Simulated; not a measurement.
The geometry has C3v symmetry (within 0.05 Å) and had no frequency check at the DFT level, so a distortion to lower symmetry isn't ruled out.

Species: adamantane-like cage (HSi)3(trifluoromethylSi)O6 (charge 0, multiplicity 1), formula CH₃F₃O₆Si₄.

Problem. How many basis functions does the program with frozen-core CCSD(T)/def2-SVP // B3LYP-D3(BJ)/def2-SVP use, how many core orbitals are frozen, and how many electrons are correlated?

Solution. 227 basis functions and 30 frozen orbitals, which leaves 80 correlated electrons. Core time is of the order of minutes.
